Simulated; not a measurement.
Ho3+, 64 electrons, occupied as [Xe] 4f10. All-electron calculation, Dirac Kohn-Sham, PW91, spin-unpolarised, spherical densities, point nucleus; open shells fill j = l - 1/2 first. Program: a radial shooting solver on a logarithmic mesh with Libxc functionals.

Unscreened Slater integrals over Kohn-Sham orbitals (hartree). Large and small components are both included. Empty in this configuration: 5d3/2.

F0(4f7/2,4f7/2): 1.1783
F2(4f7/2,4f7/2): 0.55237
F4(4f7/2,4f7/2): 0.34503
F6(4f7/2,4f7/2): 0.24779
F0(4f7/2,4f5/2): 1.1871
F2(4f7/2,4f5/2): 0.55684
F4(4f7/2,4f5/2): 0.34791
G2(4f7/2,4f5/2): 0.55541
G4(4f7/2,4f5/2): 0.34705
G6(4f7/2,4f5/2): 0.24928
F0(4f7/2,5p3/2): 0.72973
F2(4f7/2,5p3/2): 0.24655
G2(4f7/2,5p3/2): 0.12697
G4(4f7/2,5p3/2): 0.098077
F0(4f7/2,5p1/2): 0.76911
G4(4f7/2,5p1/2): 0.11379
F0(4f7/2,5d3/2): 0.55071
F2(4f7/2,5d3/2): 0.13990
G3(4f7/2,5d3/2): 0.055152
G5(4f7/2,5d3/2): 0.041667
F0(4f5/2,4f5/2): 1.1959
F2(4f5/2,4f5/2): 0.56147
F4(4f5/2,4f5/2): 0.35090
F0(4f5/2,5p3/2): 0.73182
F2(4f5/2,5p3/2): 0.24448
G2(4f5/2,5p3/2): 0.12371
G4(4f5/2,5p3/2): 0.095943
F0(4f5/2,5p1/2): 0.77152
G2(4f5/2,5p1/2): 0.14582
F0(4f5/2,5d3/2): 0.55166
F2(4f5/2,5d3/2): 0.13802
G1(4f5/2,5d3/2): 0.067097
G3(4f5/2,5d3/2): 0.053502
F0(5p3/2,5p3/2): 0.60651
F2(5p3/2,5p3/2): 0.32745
F0(5p3/2,5p1/2): 0.62538
G2(5p3/2,5p1/2): 0.33340
F0(5p3/2,5d3/2): 0.49632
F2(5p3/2,5d3/2): 0.24355
G1(5p3/2,5d3/2): 0.29083
G3(5p3/2,5d3/2): 0.17924
F0(5p1/2,5p1/2): 0.64679
F0(5p1/2,5d3/2): 0.50539
G1(5p1/2,5d3/2): 0.27170
F0(5d3/2,5d3/2): 0.43316
F2(5d3/2,5d3/2): 0.22692

Run time: the run behind this took 0.21 s of wall time on one thread (processor not recorded).
